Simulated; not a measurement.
The numbers below are computed, except where a source is named.
Neutral bismuth, configuration [Hg] 6p3. Code: a radial shooting solver on a logarithmic mesh with Libxc functionals. Model: non-relativistic Kohn-Sham, r2SCAN, spin-polarised, spherical densities, point nucleus; open shells are filled with parallel spins first (spin-orbit coupling, left out, can overturn this in heavy ions); meta-GGA in the generalised Kohn-Sham scheme; relativity is left out, which matters for an element this heavy.

Unscreened Slater integrals over Kohn-Sham orbitals (hartree). They are taken over the spin-up orbitals.

| integral | value |
|---|---|
| F0(6p,6p) | 0.29652 |
| F2(6p,6p) | 0.15948 |
| F0(6p,6s) | 0.32353 |
| G1(6p,6s) | 0.21303 |
| F0(6p,5d) | 0.37220 |
| F2(6p,5d) | 0.10171 |
| G1(6p,5d) | 0.032423 |
| G3(6p,5d) | 0.028610 |
| F0(6p,5p) | 0.37870 |
| F2(6p,5p) | 0.080468 |
| G0(6p,5p) | 0.012750 |
| G2(6p,5p) | 0.017188 |
| F0(6s,6s) | 0.36169 |
| F0(6s,5d) | 0.44190 |
| G2(6s,5d) | 0.058003 |
| F0(6s,5p) | 0.45276 |
| G1(6s,5p) | 0.026509 |
| F0(5d,5d) | 0.74261 |
| F2(5d,5d) | 0.38934 |
| F4(5d,5d) | 0.26085 |
| F0(5d,5p) | 0.81224 |
| F2(5d,5p) | 0.42097 |
| G1(5d,5p) | 0.52702 |
| G3(5d,5p) | 0.32904 |
| F0(5p,5p) | 0.90768 |
| F2(5p,5p) | 0.49148 |

Derived for the open shells (J is the average intra-shell exchange parameter used in DFT+U). 6p: J = F2/5 = 0.03190 hartree.

The run behind this took 0.29 s (wall time) on one thread (processor not recorded).
